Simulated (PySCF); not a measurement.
ClSn (SMILES [Cl][Sn+]), charge +1, singlet, geometry from GFN2-xTB (such geometries of metal compounds can be far from the true shape) (core potentials on Sn).

PySCF was given this input:
```python
from pyscf import gto, scf, dft
import numpy

mol = gto.Mole()
mol.atom = '''
    Sn   -0.000000   -0.000000   -0.582865
    Cl    0.000000    0.000000    1.714309
'''
mol.basis = 'def2-tzvpd'
mol.ecp = {'Sn': 'def2-tzvpd'}
mol.charge = 1
mol.spin = 0
mol.verbose = 4
mol.build()
print('smallest overlap eigenvalue', numpy.linalg.eigvalsh(mol.intor('int1e_ovlp'))[0])

mf = dft.RKS(mol)
mf.xc = 'm062x'
mf = mf.density_fit(auxbasis='def2-universal-jkfit')
mf.kernel()
```

Q: Give the HOMO-LUMO gap at the level PySCF with DF-M062X/def2-TZVPD.

A: 7.83 eV

Q: Predict the number of basis functions from DF-M062X/def2-TZVPD.

A: 102

Q: Give the Mulliken (on the basis functions themselves) charges in atom order at the level DF-M062X/def2-TZVPD.

A: Sn1 1.27, Cl2 -0.27

Q: What is the computed total energy (DF-M062X/def2-TZVPD)?

A: -674.209718 Ha
